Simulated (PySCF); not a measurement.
From one molecule to another.

First species: In(OMe2)Cl3, C2H6Cl3InO.
Structure used (PBE0-D3(BJ)/def2-SVP), in Å, numbered top down from 1:
```xyz
13
C2H6Cl3InO angstrom
In     0.394   -0.325   -1.921
O      0.140   -0.270    0.326
C     -1.168   -0.517    0.825
C      0.857    0.741    1.018
H     -1.583   -1.346    0.238
H     -1.801    0.378    0.710
H     -1.108   -0.807    1.886
H      0.344    1.713    0.925
H      0.954    0.464    2.079
H      1.853    0.798    0.559
Cl     2.730   -0.222   -2.027
Cl    -0.804    1.655   -2.289
Cl    -0.777   -2.312   -2.307
```

Second species: AlI₃.
Z-matrix (Å and degrees, PBE0-D3(BJ)/def2-SVP geometry), rows numbered from 1:
```
Al
I   1  2.4512
I   1  2.4501  2  120.01
I   1  2.4515  2  120.23  3   180.00
```

Levels: wB97X-D/def2-SVPD for HOMO energy, LUMO energy, HOMO–LUMO gap and static isotropic polarisability; TDDFT wB97X-D/def2-SVPD for lowest singlet excitation; TDA wB97X-D/def2-SVPD for lowest triplet excitation (Tamm–Dancoff); ΔSCF wB97X-D/def2-SVPD for vertical ionisation energy and vertical electron affinity. Geometries: PBE0-D3(BJ)/def2-SVP. Each species is one conformer at its optimised geometry, gas phase (atoms past krypton carry core potentials, spin–orbit coupling is left out). Electronic properties by PySCF.

```
                                property   column X  column Y
                             HOMO energy  -10.76 eV  -9.45 eV
                             LUMO energy   -0.54 eV  -0.42 eV
                           HOMO–LUMO gap   10.22 eV   9.03 eV
               lowest singlet excitation    5.67 eV   4.88 eV
lowest triplet excitation (Tamm–Dancoff)    5.35 eV   4.61 eV
         static isotropic polarisability   104.8 au  133.1 au
              vertical ionisation energy   11.15 eV   9.67 eV
              vertical electron affinity    0.46 eV   0.49 eV
```

(1) Which column belongs to which species?

(2) How does each property change from the first species to the second?

Results:

(1) Column X is the first species and column Y the second. The first has 13 atoms and 126 electrons, the second 4 and 172.

(2) HOMO energy +1.31 eV; LUMO energy +0.12 eV; HOMO–LUMO gap -1.19 eV; lowest singlet excitation -0.79 eV; lowest triplet excitation (Tamm–Dancoff) -0.74 eV; static isotropic polarisability +28.3 au; vertical ionisation energy -1.48 eV; vertical electron affinity +0.03 eV.

On the first: S1 lies 4.55 eV below the HOMO–LUMO gap; its leading configuration is HOMO→LUMO, weight 0.88. No computed singlet falls in the visible range (750 to 380 nm, 1.65 to 3.26 eV); S1 lies 2.41 eV above its blue end. Atoms past krypton carry effective core potentials; spin–orbit coupling is left out.

On the second: The principal polarisabilities are 99.8, 149.6 and 149.8 au; their mean is the isotropic value. S1 lies 4.15 eV below the HOMO–LUMO gap; its leading configuration is HOMO→LUMO+1, weight 0.98. Atoms past krypton carry effective core potentials; spin–orbit coupling is left out.

Cost: of two timed runs behind this (TDDFT wB97X-D/def2-SVPD; inputs of 4 to 13 atoms), the shorter needed 71 s of wall time and the longer 6.5 min, on one thread of Arm Neoverse V1 or Arm Neoverse V2. The hosts were shared, so the times are rough.
